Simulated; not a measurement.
The mean radii <r> (bohr) of the occupied orbitals of an atom or ion are listed with their occupations. Calculated with a radial shooting solver on a logarithmic mesh with Libxc functionals: scalar-relativistic Kohn-Sham, exchange-only r2SCAN, spin-polarised, spherical densities, finite nucleus; meta-GGA in the generalised Kohn-Sham scheme; Fermi nuclear charge, rms radius of each element as measured or else 0.836 A^(1/3) + 0.57 fm.

| orbital | occ. | <r> |
|---|---|---|
| 1s down | 1 | 0.01200 |
| 1s up | 1 | 0.01200 |
| 2s up | 1 | 0.05031 |
| 2s down | 1 | 0.05031 |
| 2p up | 3 | 0.04811 |
| 2p down | 3 | 0.04811 |
| 3s up | 1 | 0.1301 |
| 3s down | 1 | 0.1300 |
| 3p up | 3 | 0.1363 |
| 3p down | 3 | 0.1363 |
| 3d up | 5 | 0.1247 |
| 3d down | 5 | 0.1247 |
| 4s up | 1 | 0.2792 |
| 4s down | 1 | 0.2793 |
| 4p up | 3 | 0.3043 |
| 4p down | 3 | 0.3043 |
| 4d up | 5 | 0.3146 |
| 4d down | 5 | 0.3146 |
| 4f up | 7 | 0.3047 |
| 4f down | 7 | 0.3047 |
| 5s up | 1 | 0.5695 |
| 5s down | 1 | 0.5680 |
| 5p up | 3 | 0.6443 |
| 5p down | 3 | 0.6426 |
| 5d up | 5 | 0.7410 |
| 5d down | 5 | 0.7398 |
| 6s up | 1 | 1.224 |
| 6s down | 1 | 1.237 |
| 6p up | 3 | 1.495 |
| 6p down | 3 | 1.516 |
| 5f up | 7 | 1.015 |
| 5f down | 3 | 1.033 |

Name the element and its charge. Open shells, if any, are filled with parallel spins first.

Answer. Z = 100, fermium, charge +4: Fm4+ in [Rn] 5f10. The 1s radius gives Z: for a bare nucleus <r> = (2 gamma + 1)/(2Z) with gamma = sqrt(1 - (Z/c)^2), 0.01184 bohr for Z = 100, and screening makes it slightly larger (0.01200 here). The occupations add up to 96, and the charge is Z minus that.

The calculation behind this took 0.31 s on one thread (processor not recorded).
